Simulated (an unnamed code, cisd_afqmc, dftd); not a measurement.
System: H3BO3, charge 0, singlet. H3BO3 (SMILES B(O)(O)O).
B3LYP-D3(BJ)/def2-TZVP local minimum from the unnamed code, the planar Cs conformer with two OH hydrogens facing each other, which lies above the C3h ground-state conformer:
```
B
O 1 1.3634
H 2 0.9616 1 112.25
O 1 1.3703 2 116.47 3 -180.00
H 4 0.9592 1 115.85 2 -180.00
O 1 1.3801 2 118.33 3 0.00
H 6 0.9598 1 116.32 2 -180.00
```

Property: enthalpy of formation at 298 K (by atomisation, with harmonic B3LYP-D3(BJ) thermal terms and the atoms' measured values of the G2/97 table; no spin-orbit terms), in kcal/mol. UHF or UKS for unpaired electrons; spin-orbit terms are left out. Cores are frozen in correlated methods. Rows without X2C or -DK are non-relativistic. AFQMC is phaseless with a CISD trial state; ± is one standard error, without the phaseless bias. Outlying blocks are dropped, and bars are widened where a walk drifts. Over all cases where full CI ran beside it in this data, AFQMC minus full CI had a median of +0.1 mEh and passed +0.4 mEh in a tenth of the cases. CBS(X,Y): correlation extrapolated as X^-3, Hartree-Fock from the larger set. A bracket is a step between two methods taken in the basis named. Functionals run without relativity, which enters their misses. Double hybrids freeze cores in their MP2 part. '+ core + X2C': CCSD(T) terms for core correlation (cc-pwCVTZ) and scalar relativity (cc-pVTZ-DK). Where a partner has so few electrons that a lower coupled-cluster level is exact, that level stands in.

Measured: -237.6 kcal/mol, -994.1 kJ/mol (CRC Handbook, as tabulated in the package chemicals); atomic spin-orbit terms, which the calculations lack, would raise the computed values. The measurement is for the gas, mostly the C3h conformer, while every row is for the higher Cs conformer. Each error therefore includes the energy between the two conformers, which raises the computed values, and a small error here does not show that a level is that accurate.

| level | program | enthalpy of formation at 298 K (kcal/mol) | error against that value |
|---|---|---|---|
| CAM-B3LYP/def2-TZVPD | unnamed code | -233.7 | 3.9 |
| B2GP-PLYP-D3(BJ)/def2-TZVPD | unnamed code + dftd3 | -223.4 | 14.2 |
| MP2/cc-pVDZ | unnamed code | -193.9 | 43.7 |
| CCSD/cc-pVTZ | unnamed code | -201.9 | 35.7 |
| CCSDT(Q)/cc-pVDZ | unnamed code | -170.9 | 66.7 |
| AFQMC/CISD/cc-pVTZ | cisd_afqmc | -214.2 ± 0.3 | 23.4 |
| CCSD(T)/CBS(cc-pVTZ,cc-pVQZ) + [CCSDT(Q) - CCSD(T)]/cc-pVDZ + core + X2C | unnamed code | -236.7 | 0.9 |
